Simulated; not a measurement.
Reactions of C$_{11}$H$_{13}$FZr, SMILES `[CH3][Zr]12345678([F])([CH]9[CH]1[CH]2[CH]3[CH]94)[CH]1[CH]5[CH]6[CH]7[CH]18`.

Isolated molecules relaxed with PBE0-D4/def2-TZVP; ΔE leaves out vibrations. CCSD(T)/CBS is the MP2 limit (def2-TZVPP, def2-QZVPP) plus CCSD(T) − MP2 in def2-TZVPP, frozen cores. This one scheme is used for every species. DFT in def2-TZVPP. B3LYP here is the variant with VWN-RPA as its local correlation; programs differ in this. Elements past krypton have def2 core potentials. For Zr outer-core shells are correlated without core-valence functions, which leaves a few kJ/mol of doubt a bond. One conformer a species, not always the lowest.

```tsv
reaction	CCSD(T)/CBS(def2) (kcal/mol)
`[CH3][Zr]12345678([F])([C@H]9[C@@H]1[C@@H]2[C@@H]3[C@H]94)[C@H]1[C@@H]5[C@@H]6[C@@H]7[C@H]18` + H₂O → `[OH][Zr]12345678([F])([C@H]9[C@@H]1[C@@H]2[C@@H]3[C@H]94)[C@H]1[C@@H]5[C@@H]6[C@@H]7[C@H]18` + CH₄	-34.0
`[CH3][Zr]12345678([F])([C@H]9[C@@H]1[C@@H]2[C@@H]3[C@H]94)[C@H]1[C@@H]5[C@@H]6[C@@H]7[C@H]18` + HCl → `[F][Zr]12345678([Cl])([C@H]9[C@@H]1[C@@H]2[C@@H]3[C@H]94)[C@H]1[C@@H]5[C@@H]6[C@@H]7[C@H]18` + CH₄	?
`[CH3][Zr]12345678([F])([C@H]9[C@@H]1[C@@H]2[C@@H]3[C@H]94)[C@H]1[C@@H]5[C@@H]6[C@@H]7[C@H]18` + `O[SiH2][SiH2][SiH2]F` → `[OH][Zr]12345678([F])([C@H]9[C@@H]1[C@@H]2[C@@H]3[C@H]94)[C@H]1[C@@H]5[C@@H]6[C@@H]7[C@H]18` + `C[SiH2][SiH2][SiH2]F`	-14.1
`[CH3][Zr]12345678([F])([C@H]9[C@@H]1[C@@H]2[C@@H]3[C@H]94)[C@H]1[C@@H]5[C@@H]6[C@@H]7[C@H]18` + `FC(F)(F)C1=CC(C(F)(F)F)=[O+][Al-]([Cl])([Cl])[O]1` → `[CH3][Zr]12345678([Cl])([C@H]9[C@@H]1[C@@H]2[C@@H]3[C@H]94)[C@H]1[C@@H]5[C@@H]6[C@@H]7[C@H]18` + `FC(F)(F)C1=CC(C(F)(F)F)=[O+][Al-]([F])([Cl])[O]1`	?
`[CH3][Zr]12345678([F])([C@H]9[C@@H]1[C@@H]2[C@@H]3[C@H]94)[C@H]1[C@@H]5[C@@H]6[C@@H]7[C@H]18` + HCl → `[CH3][Zr]12345678([Cl])([C@H]9[C@@H]1[C@@H]2[C@@H]3[C@H]94)[C@H]1[C@@H]5[C@@H]6[C@@H]7[C@H]18` + H–F	-2.3
`[CH3][Zr]12345678([F])([C@H]9[C@@H]1[C@@H]2[C@@H]3[C@H]94)[C@H]1[C@@H]5[C@@H]6[C@@H]7[C@H]18` + `CCS[SiH2]Cl` → `[F][Zr]12345678([Cl])([C@H]9[C@@H]1[C@@H]2[C@@H]3[C@H]94)[C@H]1[C@@H]5[C@@H]6[C@@H]7[C@H]18` + `CCS[SiH2]C`	-24.0
`[CH3][Zr]12345678([F])([C@H]9[C@@H]1[C@@H]2[C@@H]3[C@H]94)[C@H]1[C@@H]5[C@@H]6[C@@H]7[C@H]18` + H₂O → `[CH3][Zr]12345678([OH])([C@H]9[C@@H]1[C@@H]2[C@@H]3[C@H]94)[C@H]1[C@@H]5[C@@H]6[C@@H]7[C@H]18` + H–F	13.4
```

(1) Fill in the missing values. (Estimate.)

Largest T1 diagnostic: 0.015, for `FC(F)(F)C1=CC(C(F)(F)F)=[O+][Al-]([F])([Cl])[O]1`.

## Answers

(1) The calculation gave: `[CH3][Zr]12345678([F])([C@H]9[C@@H]1[C@@H]2[C@@H]3[C@H]94)[C@H]1[C@@H]5[C@@H]6[C@@H]7[C@H]18` + HCl → `[F][Zr]12345678([Cl])([C@H]9[C@@H]1[C@@H]2[C@@H]3[C@H]94)[C@H]1[C@@H]5[C@@H]6[C@@H]7[C@H]18` + CH₄: -49.2 kcal/mol; `[CH3][Zr]12345678([F])([C@H]9[C@@H]1[C@@H]2[C@@H]3[C@H]94)[C@H]1[C@@H]5[C@@H]6[C@@H]7[C@H]18` + `FC(F)(F)C1=CC(C(F)(F)F)=[O+][Al-]([Cl])([Cl])[O]1` → `[CH3][Zr]12345678([Cl])([C@H]9[C@@H]1[C@@H]2[C@@H]3[C@H]94)[C@H]1[C@@H]5[C@@H]6[C@@H]7[C@H]18` + `FC(F)(F)C1=CC(C(F)(F)F)=[O+][Al-]([F])([Cl])[O]1`: -6.2 kcal/mol.

Wall-clock times of runs on species here (2 to 27 atoms): CCSD(T)/def2-QZVPP single point (4 runs), 0.75 to 4.8 s each on 2 threads; PBE0-D4/def2-TZVP vibrational analysis (4 runs), 0.8 to 1.7 s each on 2 threads; PBE0-D4/def2-TZVPP single point (15 runs), 0.15 to 12 s each on 2 to 11 threads, plus one NVIDIA H100 GPU for 9 of the runs; MP2/def2-QZVPP single point (11 runs), 4.4 to 36 s each on 2 to 11 threads, plus one NVIDIA H100 GPU for 9 of the runs; PBE0-D4/def2-TZVP relaxation (15 runs), 0.65 s to 1.9 min each on 2 to 11 threads, plus one NVIDIA H100 GPU for 9 of the runs; CCSD(T)/def2-TZVPP single point (15 runs), 0.25 s to 4.1 min each on 2 to 11 threads, plus one NVIDIA H100 GPU for 9 of the runs. They ran on AMD EPYC 7R13 or Arm Neoverse V2 (where recorded). Some hosts and some GPUs were shared, and the program was a development build.
